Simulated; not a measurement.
The numbers below are computed, except where a source is named.
Species: Rn0.5+. Configuration: [Hg] 6p(up 3, down 2.5) (fractional occupations, a model configuration).

Level of theory: scalar-relativistic Kohn-Sham, PBE, spin-polarised, spherical densities, finite nucleus; Fermi nuclear charge, rms radius 5.6915 fm (a radial shooting solver on a logarithmic mesh with Libxc functionals).

Energy parts (hartree):
part                       energy
total                 -23547.2074
kinetic                26981.5587
electron-nucleus      -59046.7208
Hartree                 8937.2538
exchange-correlation    -419.2990

Orbitals (lengths in bohr, moments of r in powers of bohr; r(max) is where P^2 peaks):
orbital,occ.,eigenvalue (hartree),r(max),<1/r>,<r>
1s up,1,-3621.883,0.009128,109.2,0.01504
1s down,1,-3621.883,0.009128,109.2,0.01504
2s up,1,-659.7427,0.05343,25.70,0.06326
2s down,1,-659.7425,0.05343,25.70,0.06326
2p up,3,-559.7096,0.04490,22.18,0.05800
2p down,3,-559.7093,0.04490,22.18,0.05800
3s up,1,-161.9363,0.1508,9.515,0.1632
3s down,1,-161.9360,0.1508,9.515,0.1632
3p up,3,-133.6343,0.1519,8.506,0.1660
3p down,3,-133.6340,0.1519,8.506,0.1660
3d up,5,-106.4519,0.1239,7.949,0.1506
3d down,5,-106.4517,0.1239,7.949,0.1506
4s up,1,-38.73116,0.3375,4.123,0.3567
4s down,1,-38.73077,0.3375,4.123,0.3567
4p up,3,-29.46008,0.3577,3.679,0.3816
4p down,3,-29.45966,0.3577,3.679,0.3816
4d up,5,-19.25432,0.3622,3.318,0.3987
4d down,5,-19.25385,0.3622,3.318,0.3987
4f up,7,-8.13133,0.3208,2.951,0.4071
4f down,7,-8.13080,0.3208,2.951,0.4071
5s up,1,-7.57007,0.7199,1.790,0.7690
5s down,1,-7.56895,0.7199,1.790,0.7690
5p up,3,-4.86408,0.8007,1.543,0.8706
5p down,3,-4.86302,0.8008,1.543,0.8705
5d up,5,-1.86822,0.9348,1.221,1.076
5d down,5,-1.86611,0.9347,1.222,1.075
6s up,1,-0.96679,1.645,0.6988,1.853
6s down,1,-0.95665,1.642,0.7002,1.850
6p up,3,-0.43625,2.044,0.5293,2.406
6p down,2.5,-0.42492,2.043,0.5285,2.412

The highest occupied level is 6p down at -11.563 eV. The density falls to 0.001 e/bohr^3 at r = 4.41 bohr. Summed over all electrons, <r^2> = 70.14 bohr^2, which gives a Langevin (diamagnetic) susceptibility term of -55.5 x 10^-6 cm^3/mol. The electron density at the nucleus is 4.094e+06 e/bohr^3 (large components only). Spin moment in Bohr magnetons: 0.5. The spin density at the nucleus is -3.251 e/bohr^3 (1s -0.273, 2s 0.090, 3s 0.097, 4s 0.053, 5s 0.259, 6s -3.476).

The run behind this took 0.31 s on one thread (processor not recorded).
